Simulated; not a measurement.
Geometry (Å), basis def2-QZVPP:
```xyz
4

Nb    -0.09996     0.06262     0.10353
O     -1.17546    -1.25676    -0.34729
O     -0.21364     1.40606    -1.02913
F      1.69013    -0.41797     0.75183
```

Output of a run of the program:

```
Functional definition: HF
integrals: 0.30 GiB planned
486 factors; integrals over basis functions are off by at most 1.4e0 eV
675 factors; integrals over basis functions are off by at most 2.2e0 eV
mean field: 0.85 GiB planned
mean field evaluation 1: about -8312.9713 eV, gradient 4.5e1 eV
mean field evaluation 2: about -8301.1544 eV, gradient 7.9e1 eV
mean field evaluation 4: about -8322.3801 eV, gradient 2.0e0 eV
mean field evaluation 8: about -8322.5051 eV, gradient 2.9e-1 eV
mean field evaluation 16: about -8318.6867 eV, gradient 5.7e0 eV
mean field -8322.51225742 eV, -305.8466842588 hartree, gradient 2.4e-6 eV, S^2 0.784289; 1 other end points of the search recorded, 0 dependent functions left out
7 core orbitals not correlated
reference -8322.51225742 eV, -305.8466842588 hartree; 13, 12 occupied and 232, 233 virtual orbitals, 675 factors
second order -27.51880240 eV of doubles, -0.00000000 eV of singles
Total energy: -8350.03105982 eV, -306.8579815940 hartree
```

Q: Write an input that produces this run.

A: This is not unique; one that fits is 
Input:
```yaml
crystal:
  periodic: [false, false, false]
  atoms:
    - {symbol: Nb, position_ang: [-0.09995977, 0.06261647, 0.10353351]}
    - {symbol: O, position_ang: [-1.17546047, -1.25676032, -0.34728784]}
    - {symbol: O, position_ang: [-0.21364113, 1.40606345, -1.02912861]}
    - {symbol: F, position_ang: [1.69012927, -0.41796668, 0.75182862]}
basis:
  gaussian:
    orbitals: def2-QZVPP.json
    fitting: {mean_field: def2-universal-jkfit, correlation: def2-QZVPP-RIFIT.json}
total_charge: -1
magnetization: {spin_polarized: true, initial_magnetization: 1}
correlation: {method: mp2, electrons: outside_noble_gas}
```
A basis named .json is the Basis Set Exchange file of that set.
